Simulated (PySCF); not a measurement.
Method: PBE-D3(BJ)/def2-TZVP // PBE-D3(BJ)/def2-SVP run with PySCF. Gas-phase values, no solvent. 

Reference species: [Ti(CH3)3(H)] (neutral, multiplicity 1).

```json
{
  "mean_distance_from_the_central_atom_to_its_bonded_neighbours": "1.972 Å",
  "HOMO": "-6.34 eV",
  "coordination_number": "4"
}
```

Changed species: [Ti(CH3)4] (0 of 4 CH3 replaced by H; the reference has 1 of 4 CH3 replaced by H).

Question: What does the change do to the mean distance from the central atom to its bonded neighbours, HOMO and coordination number?

Answer: the mean distance from the central atom to its bonded neighbours rises by 0.098 Å, to 2.070 Å; the HOMO increases by 0.20 eV, to -6.14 eV; the coordination number stays essentially unchanged.
